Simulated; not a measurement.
Calculated with an electronic-structure code (gas phase, PBE0-D4/def2-TZVP geometries, no zero-point term in ΔE). CCSD(T)/CBS adds triple-zeta CCSD(T) − MP2 to the extrapolated MP2 energy (def2 sets, frozen cores). Functionals use def2-TZVPP. One conformer a species, not always the lowest.

Reaction (cleavage of the Si–Si bond): `CO[Si]([SiH3])(Cl)Cl` + `OC(F)(F)F` → `FC(F)(F)O[SiH3]` + `CO[SiH](Cl)Cl`

`CO[Si]([SiH3])(Cl)Cl`:

Z-matrix (Å, degrees):
```
C
O 1 1.416
H 1 1.093 2 110.8
H 1 1.093 2 110.8 3 121.4
H 1 1.090 2 107.7 3 -119.3
Si 2 1.620 1 126.7 3 -60.6
Cl 6 2.058 2 109.8 1 58.1
Si 6 2.327 2 109.2 1 179.9
Cl 6 2.058 2 109.8 1 -58.3
H 8 1.485 6 108.3 2 -179.9
H 8 1.485 6 109.3 2 60.3
H 8 1.485 6 109.3 2 -60.2
```

`OC(F)(F)F`:

Z-matrix (Å, degrees):
```
C
F 1 1.340
F 1 1.319 2 108.6
O 1 1.341 2 112.3 3 -120.0
F 1 1.340 2 106.5 3 116.8
H 4 0.964 1 109.1 2 -59.9
```

`FC(F)(F)O[SiH3]`:

Cartesian coordinates in Å:
```
F 1.792 -0.965 -0.471
C 0.514 -0.871 -0.856
F 0.453 0.120 -1.762
F 0.190 -2.002 -1.468
O -0.299 -0.659 0.173
Si -0.595 0.809 0.931
H -1.473 1.640 0.078
H 0.689 1.501 1.188
H -1.271 0.428 2.187
```

`CO[SiH](Cl)Cl`:

Cartesian coordinates in Å:
```
C -0.243 0.378 -1.330
O 0.692 -0.145 -0.405
Si 0.446 -0.411 1.167
Cl -0.053 1.323 2.127
Cl -1.089 -1.730 1.451
H -0.574 1.376 -1.028
H 0.250 0.444 -2.299
H -1.114 -0.278 -1.416
H 1.685 -0.957 1.732
```

Problem. Is it downhill or uphill in electronic energy at CCSD(T)/CBS, and by how much? (Estimate.)

Solution. The program gave: Downhill: ΔE = -0.87 eV.

Problem. What do these levels give: BLYP-D4, PBE0-D4, CAM-B3LYP-D4, r2SCANh, CAM-B3LYP, HF/def2-TZVPP? (Best estimate.)

Solution. The program gave: BLYP-D4 -0.78, PBE0-D4 -0.67, CAM-B3LYP-D4 -0.92, r2SCANh -0.83, CAM-B3LYP -0.96, HF/def2-TZVPP -1.13 eV.

Largest T1 diagnostic among the species: 0.012.

The D4 term adds +0.06 eV with B3LYP and +0.04 eV with PBE0; it sums over pairs of atoms, weighted by their polarisabilities, and B3LYP, whose exchange is more repulsive, gets the larger term. From PBE to PBE0 (25 % exact exchange), in def2-TZVPP and without D4, ΔE moves by −0.07 eV.

B3LYP here is the variant with VWN-RPA as its local correlation; programs differ in this.

Wall-clock times of runs on species here (6 to 12 atoms): PBE0-D4/def2-TZVPP single point (4 runs), 1.6 to 19 s each on 2 to 4 threads; B3LYP-D4/def2-TZVPP single point (4 runs), 2.4 to 32 s each on 2 to 4 threads; PBE0-D4/def2-TZVP relaxation (4 runs), 16 to 48 s each on 2 to 4 threads, plus one NVIDIA H100 GPU for one of the runs; PBE0-D4/def2-TZVP vibrational analysis (3 runs), 60 s to 2.3 min each on 2 to 4 threads. The processor was Arm Neoverse V1 (where recorded). Some hosts and some GPUs were shared with other jobs. The program was a development build.
